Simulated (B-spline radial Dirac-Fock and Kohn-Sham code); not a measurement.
**Bk²⁵⁺: scattering cross sections and density moments**

System: berkelium as Bk²⁵⁺, configuration 1s2 2s2 2p6 3s2 3p6 3d10 4s2 4p6 4d10 4f14 5s2 5p6 5d4.

Input file task.json (cfg lists n, l and occupation; rrms is the nuclear radius in fm):

```json
{"items": [{
  "Z": 97,
  "q": 25,
  "cfg": [[1, 0, 2], [2, 0, 2], [2, 1, 6], [3, 0, 2], [3, 1, 6], [3, 2, 10], [4, 0, 2], [4, 1, 6], [4, 2, 10], [4, 3, 14], [5, 0, 2], [5, 1, 6], [5, 2, 4]],
  "A": 247,
  "rrms": 5.8153,
  "do": ["scatter"],
  "s": [0.0, 0.04, 0.05, 0.06, 0.07, 0.09, 0.11, 0.13, 0.16, 0.2, 0.25, 0.31, 0.38, 0.47, 0.58, 0.72, 0.9, 1.11, 1.37, 1.7, 2.1, 2.6, 3.22],
  "pz": [0, 0.1, 0.2, 0.3, 0.4, 0.5, 0.6, 0.8, 1.0, 1.2, 1.4, 1.6, 1.8, 2.0, 2.5, 3.0, 4.0, 5.0, 7.0, 10.0, 15.0, 20.0, 30.0, 40.0, 60.0, 100.0],
  "hv_scatter": [2000, 5000, 8047.8, 20000, 30000, 50000, 100000, 500000]
}]}
```

Command: `python xray_run.py task.json out`

Method: configuration-average Dirac-Fock orbitals. Computed with a B-spline atomic structure program.

| Quantity | Value |
| --- | --- |
| Sum of ⟨r⟩ | 20.74 bohr |
| Sum of ⟨r²⟩ | 9.746 bohr² |
| Sum of ⟨1/r⟩ | 844.03 per bohr |
| Langevin diamagnetic susceptibility | -7.72 × 10⁻⁶ cm³/mol |
| Lamb shielding (α²/3)Σ⟨1/r⟩ | 14980 ppm |

Coherent scattering is the Thomson cross section weighted by f₀², without anomalous dispersion; incoherent scattering is Klein-Nishina weighted by S. The Lamb formula is the non-relativistic shielding expression. Electron correlation is left out. A dash stands where the photon energy is too low for the impulse approximation behind that column.

```
hν (keV)  coherent (b)  incoherent (b)  incoherent per electron (b)
       2          3361               –                            –
       5          2972           2.605                       0.0362
  8.0478          2453           5.301                       0.0736
      20          1123           14.01                        0.195
      30         676.5           18.51                        0.257
      50         333.6           23.79                        0.330
     100         111.1           27.24                        0.378
     500         6.359           19.97                        0.277
```

Incoherent scattering overtakes coherent scattering between 100 and 500 keV.
